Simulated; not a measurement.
Values are calculated unless marked as measured or tabulated.
Minus the highest occupied eigenvalue as an estimate of the ionisation energy, V to V19+. The LB94 potential has the -1/r tail that LDA and GGA lack but no energy functional. Code: a radial shooting solver on a logarithmic mesh with Libxc functionals. Model: non-relativistic Kohn-Sham, LB94 model potential, spin-polarised, spherical densities, point nucleus; open shells are filled with parallel spins first.

species,configuration,HOMO,-e(HOMO) (eV),<r> (bohr),"IE, NIST (eV)",kind
V,[Ar] 3d3 4s2,4s down,7.251,3.32,6.746,exp.
V+,[Ar] 3d4,3d up,16.052,1.43,14.63,exp.
V2+,[Ar] 3d3,3d up,30.095,1.27,29.311,exp.
V3+,[Ar] 3d2,3d up,46.766,1.15,46.709,exp.
V4+,[Ar] 3d1,3d up,65.644,1.06,65.282,exp.
V5+,[Ar],3p,126.94,0.949,128.13,exp.
V6+,[Ne] 3s2 3p5,3p down,149.71,0.921,150.7,semi-emp.
V7+,[Ne] 3s2 3p4,3p down,173.44,0.894,173.6,semi-emp.
V8+,[Ne] 3s2 3p3,3p up,201.70,0.874,206.0,semi-emp.
V9+,[Ne] 3s2 3p2,3p up,227.51,0.852,230.5,semi-emp.
V10+,[Ne] 3s2 3p1,3p up,254.17,0.829,254.8,semi-emp.
V11+,[Ne] 3s2,3s,307.99,0.811,308.5,semi-emp.
V12+,[Ne] 3s1,3s up,337.42,0.797,336.27,semi-emp.
V13+,[Ne],2p,884.82,0.270,896.0,exp.
V14+,[He] 2s2 2p5,2p down,965.56,0.264,977,semi-emp.
V15+,[He] 2s2 2p4,2p down,1047.7,0.258,1063,semi-emp.
V16+,[He] 2s2 2p3,2p up,1153.6,0.252,1165,semi-emp.
V17+,[He] 2s2 2p2,2p up,1243.2,0.247,1259,semi-emp.
V18+,[He] 2s2 2p1,2p up,1333.9,0.242,1354.2,semi-emp.
V19+,[He] 2s2,2s,1466.1,0.280,1486.7,semi-emp.

Reference values: NIST Atomic Spectra Database (exp. = measured, semi-emp. = semi-empirical, theory = theoretical value adopted there). Open shells are spherical and high-spin; term and fine-structure splittings are not resolved. For the highly charged ions the gap to NIST does not measure LB94 alone. Relativity, which these runs lack, binds the s electron of V19+ more strongly by about 11 eV (Dirac minus Schroedinger energy of a one-electron ion with the same level; inner penetration adds to it), while NIST minus -e(HOMO) is 20.649 eV. Steps in the NIST column where removal passes from j = l + 1/2 to j = l - 1/2 have no counterpart in these runs.

Run times: 20 timed runs behind this needed 0.05 to 3.8 s of wall time each (median 0.1 s), on one thread (processor not recorded).
